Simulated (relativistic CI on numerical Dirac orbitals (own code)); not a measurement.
## What each ingredient does to the levels of Rf LIII

Base calculation: Dirac-Coulomb-Breit CI, orbitals from a KLI potential per configuration, QED by a radiative potential, unscaled Slater integrals.

Configuration list (outside the closed core [Ar] 3d10 4p6 4d10): 4s2 4f6, 4s2 4f5 5s, 4s2 4f5 5p, 4s 4f7, 4s2 4f5 6s. Levels of other configurations are missing.

Variants: (1) one mean potential for all configurations. Shifts of the energy above 4s2 4f6 3P_0, in cm⁻¹, for the lowest level and the first level of each name with at least 55 % of one term (blank where a level changes its place among those of its configuration and J or its character, or is not in the variant):

```csv
Level,Base,Δ(1)
4s2 4f6 3P_0,0,0
4s2 4f6 7F_0,395120,-1570
4s2 4f6 5D_0,580375,-1213
4s2 4f6 3O_11,699187,-2004
```

At this charge energies of transitions that change n are usually good to better than 1 %, and those within a shell (Δn = 0) to a few per cent.

Ionisation energy from the two ground configurations alone: base 2963.44 eV.

LS names give the leading component of a level, which can be under half, so a name can repeat, a term be missing and a line seem to break the LS rules.

Run times: of two timed runs behind this, the shorter took 2.6 s of wall time and the longer 2.8 s, on one thread (processor not recorded).
